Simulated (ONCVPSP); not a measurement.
## How hard is this Fr (Z = 87) ONCV potential?

```
Element                 : Fr
Generator               : ONCVPSP 4.0.1
Type                    : optimised norm-conserving Vanderbilt (ONCV)
Functional              : PBEsol
Relativity              : scalar-relativistic
Frozen core             : [Xe] 4f14 5d10
Valence charge          : 9
Reference configuration : 6s2 6p6 7s1
Partial waves           : 6s+7s: rc 3.38 bohr, ncon 4, nbas 9, qcut 5.4 1/bohr, 2 projectors; 6p: rc 3.56 bohr, ncon 4, nbas 8, qcut 3.9 1/bohr, 1 projector; d scattering state at 0.1 Ha: rc 3.56 bohr, ncon 4, nbas 8, qcut 3.2 1/bohr, 1 projector
Local potential         : polynomial inside 3.26 bohr (lpopt 2, dvloc0 6 Ha)
Core correction         : Teter function, fcfact 3, rcfact 1.25
```

In the d channel the program set the typed energies aside and used 0.050 Ha.

Question: For each optimised wave give the share of its norm inside rc, the residual kinetic energy above qcut (Ha) and the cutoffs (Ha) for errors of 10, 1, 0.1 and 0.01 mHa per electron.

Answer:

```json
{"wave": "6s", "norm inside rc": "0.988", "residual KE": "6.0e-10", "10 mHa": "4.3", "1 mHa": "6.5", "0.1 mHa": "8.3", "0.01 mHa": "9.8"}
{"wave": "7s", "norm inside rc": "0.115", "residual KE": "1.3e-10", "10 mHa": "1.6", "1 mHa": "5.4", "0.1 mHa": "7.5", "0.01 mHa": "9.2"}
{"wave": "6p", "norm inside rc": "0.934", "residual KE": "2.6e-08", "10 mHa": "2.4", "1 mHa": "3.3", "0.1 mHa": "4.0", "0.01 mHa": "4.7"}
{"wave": "d projector 1", "norm inside rc": "0.521", "residual KE": "2.1e-07", "10 mHa": "1.9", "1 mHa": "2.8", "0.1 mHa": "3.5", "0.01 mHa": "4.2"}
```

The occupied waves need 6.5 Ha and 8.3 Ha for 1 and 0.1 mHa.

Cost: the ONCVPSP run behind this took 6.8 s of wall time on one thread (processor not recorded).
